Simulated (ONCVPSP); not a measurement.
Transferability test, ONCV potential for astatine (At)

| Item | Value |
| --- | --- |
| Element | astatine |
| Generator | ONCVPSP 4.0.1 |
| Type | optimised norm-conserving Vanderbilt (ONCV) |
| Functional | LDA (Perdew-Zunger) |
| Relativity | fully relativistic |
| Frozen core | [Xe] 4f14 |
| Valence charge | 17 |
| Reference configuration | 5d10 6s2 6p4 (charge +1) |
| Partial waves | 6s: rc 1.60 bohr, ncon 4, nbas 8, qcut 3.1 1/bohr, 2 projectors, debl 0.8 Ha; 6p: rc 2.20 bohr, ncon 5, nbas 9, qcut 3.3 1/bohr, 3 projectors, debl 3.4 Ha; 5d: rc 1.30 bohr, ncon 3, nbas 8, qcut 12.2 1/bohr, 2 projectors, debl 2.1 Ha |
| Local potential | polynomial inside 1.15 bohr (lpopt 4, dvloc0 0 Ha) |
| Core correction | Teter function, fcfact 5.75, rcfact 1.5 |

Open shells are filled in proportion to 2j + 1.

In the s channel the program set the typed energies aside and used -1.030, 0.250 Ha.

Energies are relative to the spin-unpolarised reference configuration 5d10 6s2 6p4; without spin polarisation the order of configurations can differ from experiment.

**Question.** Give the all-electron excitation energy and the error of the potential for: 5d10 6s2 6p5; 5d10 6s2 6p3; 5d10 6s2 6p2; 5d10 6s2 6p4.5.

**Answer.**

```csv
valence configuration,charge,ΔE all-electron (eV),error AE − PS (meV)
5d10 6s2 6p5,0,-10.915,+0.3
5d10 6s2 6p3,+2,19.201,+0.2
5d10 6s2 6p2,+3,47.427,+1.1
5d10 6s2 6p4.5,+0.5,-6.439,+0.1
```

Levels in the configuration 5d10 6s2 6p2:

```tsv
level	all-electron (eV)	pseudo (eV)
5d j=5/2	-68.006	-67.890
5d j=3/2	-71.996	-71.865
6s j=1/2	-47.594	-47.592
6p j=3/2	-31.517	-31.514
6p j=1/2	-35.795	-35.796
```

Note: ghosts flagged at negative energy: s at -60.5 eV; GHOST(+) flagged for p3/2 at 149.3 eV, p1/2 at 188.8 eV. A true bound ghost makes a file unfit for plane-wave use.

Timing: the ONCVPSP run behind this took 6.3 s (wall time) on one thread (processor not recorded).
